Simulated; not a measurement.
What each rung costs, and what it gives

Saddle point of C₂H₈OSi, singlet (C₂H₈OSi (C[SiH](C)O) → C₂H₆OSi (C[Si](C)=O) + H₂; bonds formed: H2–H4; bonds broken: Si1–H2, O3–H4), PBE0-D4/def2-TZVP structure:

Si1  (-0.189, -0.500, -0.057)
H2  (0.719, -0.780, -1.577)
O3  (-0.734, -1.958, -0.230)
H4  (0.195, -1.516, -1.299)
C5  (1.170, -0.092, 1.131)
C6  (-1.202, 0.988, -0.485)
H7  (1.705, 0.817, 0.846)
H8  (0.732, 0.078, 2.120)
H9  (1.876, -0.920, 1.216)
H10  (-1.869, 0.778, -1.323)
H11  (-1.822, 1.251, 0.379)
H12  (-0.579, 1.854, -0.721)
(Å)

Barriers are electronic and count from the start structure reached by relaxing down the imaginary mode.

Computed with an electronic-structure code (basis: as named in each row); correlated methods freeze the cores. B3LYP uses VWN-RPA correlation. Extrapolation: Hartree–Fock as exp(−7.88 √X), correlation as X^−2.97.

Times are rough, for one single point on 4 threads of a shared host (Arm Neoverse N1).

The estimate by CCSD(T) at an estimated basis limit (MP2 extrapolated from triple and quadruple zeta, plus CCSD(T) − MP2 in triple zeta) is 2.793 eV.

```tsv
method	basis	time (s)	barrier (eV)	method less estimate
HF	STO-3G	under 1	7.096	4.303
PBE-D4	STO-3G	under 1	4.900	2.107
SPW92	def2-SVP	under 1	2.442	-0.350
B3LYP-D4	6-31G	1	3.496	0.703
PBE-D4	def2-SVP	1	2.524	-0.268
PBE0-D4	def2-SVP	1	2.815	0.022
SPW92	def2-TZVPP	2	2.321	-0.472
PBE-D4	def2-TZVPP	3	2.405	-0.388
BLYP-D4	def2-TZVPP	3	2.482	-0.311
B3LYP-D4	def2-TZVPP	3	2.695	-0.098
BHLYP-D4	def2-TZVPP	4	2.992	0.199
PBE0-D4	def2-TZVPP	4	2.674	-0.119
CAM-B3LYP-D4	def2-TZVPP	4	2.791	-0.002
wB97M-V	def2-SVP	6	2.895	0.103
CCSD(T)	def2-SVP	6	3.023	0.230
r2SCAN-D4	def2-TZVPP	6	2.565	-0.228
r2SCAN0-D4	def2-TZVPP	6	2.763	-0.030
B2PLYP	def2-TZVPP	7	2.719	-0.073
PBE-QIDH	def2-TZVPP	8	2.804	0.011
RPA on PBE	def2-TZVPP	10	2.778	-0.015
wB97X-V	def2-TZVPP	11	2.810	0.017
B97M-V	def2-TZVPP	12	2.631	-0.162
wB97M-V	def2-TZVPP	12	2.762	-0.031
MP2	def2-QZVPP	32	2.703	-0.090
CCSD(T)	def2-TZVPP	160	2.817	0.024
```

All methods are single points on the PBE0-D4 structures.

The T1 diagnostic stays at or below 0.017.
